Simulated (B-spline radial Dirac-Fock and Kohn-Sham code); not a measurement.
**Form factor and incoherent scattering function of Cm⁹³⁺**

System: Cm⁹³⁺, configuration [He] 2s1.

Input file task.json (cfg lists n, l and occupation; rrms is the nuclear radius in fm):

```json
{"items": [{
  "Z": 96,
  "q": 93,
  "cfg": [[1, 0, 2], [2, 0, 1]],
  "A": 247,
  "rrms": 5.8153,
  "do": ["scatter"],
  "s": [0.0, 0.09, 0.11, 0.13, 0.15, 0.18, 0.22, 0.26, 0.31, 0.38, 0.45, 0.54, 0.64, 0.76, 0.91, 1.09, 1.3, 1.55, 1.85, 2.21, 2.64, 3.15, 3.77],
  "pz": [0, 0.1, 0.15, 0.22, 0.32, 0.46, 0.68, 1.0, 1.5, 2.2, 3.2, 4.6, 6.8, 10.0, 15.0, 22.0, 32.0, 46.0, 68.0, 100.0, 150.0],
  "hv_scatter": [5000, 8047.8, 10000, 17479.3, 20000, 30000, 100000, 200000]
}]}
```

Launch: `python xray_run.py task.json out`

Model: Dirac-Fock orbitals of the configuration average with a finite nucleus. Program: an atomic code on a B-spline grid. f₀ is the Fourier transform of the spherical electron density, S the Waller-Hartree incoherent function, and s = sin θ/λ. The electron scattering factor follows from the Mott-Bethe formula f_e = 0.023934 Å⁻¹·(Z − f₀)/s².

```tsv
s (Å⁻¹)	f₀	S	f_e (Å)
0	3.000	0.000	–
0.09	3.000	0.000	274.798
0.11	3.000	0.001	183.956
0.13	3.000	0.001	131.708
0.15	2.999	0.001	98.928
0.18	2.999	0.002	68.700
0.22	2.999	0.003	45.990
0.26	2.998	0.004	32.928
0.31	2.997	0.005	23.163
0.38	2.996	0.008	15.415
0.45	2.995	0.011	10.993
0.54	2.992	0.015	7.634
0.64	2.989	0.021	5.435
0.76	2.985	0.030	3.854
0.91	2.978	0.043	2.689
1.09	2.969	0.061	1.874
1.3	2.956	0.086	1.318
1.55	2.938	0.121	0.927
1.85	2.913	0.169	0.651
2.21	2.877	0.234	0.456
2.64	2.829	0.320	0.320
3.15	2.764	0.430	0.225
3.77	2.676	0.569	0.157
```

f₀ starts at the number of electrons, 3. The sum of ⟨r²⟩ over the electrons is 0.003588 bohr². For an ion f_e diverges as s goes to zero, because of the net charge.

Values without a named source are computed, but for edge energies of neutral atoms, which are taken from tables.
